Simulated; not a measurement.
Bk, configuration [Rn] 5f9 7s2 (the NIST ground configuration). All-electron calculation, Dirac Kohn-Sham, PBE, spin-unpolarised, spherical densities, finite nucleus; open shells fill j = l - 1/2 first; Fermi nuclear charge, rms radius 5.82 fm (estimated from 0.836 A^(1/3) + 0.57 fm). Program: a radial shooting solver on a logarithmic mesh with Libxc functionals.

X-ray form factor f0, the Fourier transform of the density (f0(0) = 97):

| sin(theta)/lambda (1/angstrom) | f0 (electrons) |
|---|---|
| 0.05 | 95.407 |
| 0.1 | 91.633 |
| 0.15 | 87.085 |
| 0.2 | 82.340 |
| 0.25 | 77.616 |
| 0.3 | 73.084 |
| 0.4 | 65.032 |
| 0.5 | 58.419 |
| 0.6 | 52.956 |
| 0.8 | 44.369 |
| 1 | 37.894 |
| 1.25 | 31.653 |
| 1.5 | 26.638 |
| 2 | 19.330 |

Time and hardware: the run behind this took 0.21 s of wall time on one thread (processor not recorded).
